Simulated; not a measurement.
Reactions of C3H9BSi, SMILES `BC(=C)C[SiH3]`.

Computed with an electronic-structure code on PBE0-D4/def2-TZVP structures; ΔE is electronic, products minus reactants. CCSD(T)/CBS is the MP2 limit (def2-TZVPP, def2-QZVPP) plus CCSD(T) − MP2 in def2-TZVPP, frozen cores. This one scheme is used for every species. DFT in def2-TZVPP. B3LYP here is the variant with VWN-RPA as its local correlation; programs differ in this. For Ge outer-core shells are correlated without core-valence functions, which leaves a few kJ/mol of doubt a bond. Scalar relativity is left out up to krypton. One conformer a species, not always the lowest.

| reaction | CCSD(T)/CBS(def2) (eV) |
| --- | --- |
| `BC(=C)C[SiH3]` + `B1N[SiH2]1` → `BN1B[SiH2]1` + `C=CC[SiH3]` | -0.68 |
| `BC(=C)C[SiH3]` + `C#C[SiH2]O` → `BO[SiH2]C#C` + `C=CC[SiH3]` | ? |
| `BC(=C)C[SiH3]` + `[OH][GeH3]` → `BC(=C)[O][GeH3]` + `C[SiH3]` | 0.22 |
| `BC(=C)C[SiH3]` + `CCO` → `BCCO` + `C=CC[SiH3]` | ? |
| `BC(=C)C[SiH3]` + `C=C=C(N)F` → `C=C=C(F)N[SiH3]` + `BC(=C)C` | -0.56 |
| `BC(=C)C[SiH3]` + `C[SiH3]` → `[SiH3]CC[SiH3]` + `BC=C` | 0.25 |

Question: Fill in the missing values. (Best estimate.)

Answer: The calculation gave: `BC(=C)C[SiH3]` + `C#C[SiH2]O` → `BO[SiH2]C#C` + `C=CC[SiH3]`: -1.17 eV; `BC(=C)C[SiH3]` + `CCO` → `BCCO` + `C=CC[SiH3]`: +0.24 eV.

Largest T1 diagnostic: 0.014, for `B1N[SiH2]1`.

Wall times of runs on species here (6 to 14 atoms): PBE0-D4/def2-TZVPP single point (16 runs), 0.4 to 4 s each; PBE0-D4/def2-TZVP vibrational analysis (13 runs), 11 s to 3.2 min each. They ran on 2 to 4 threads of various AMD EPYC, Arm Neoverse and Intel Xeon processors (where recorded). Some hosts were shared, so the times are rough. The program was a development build.
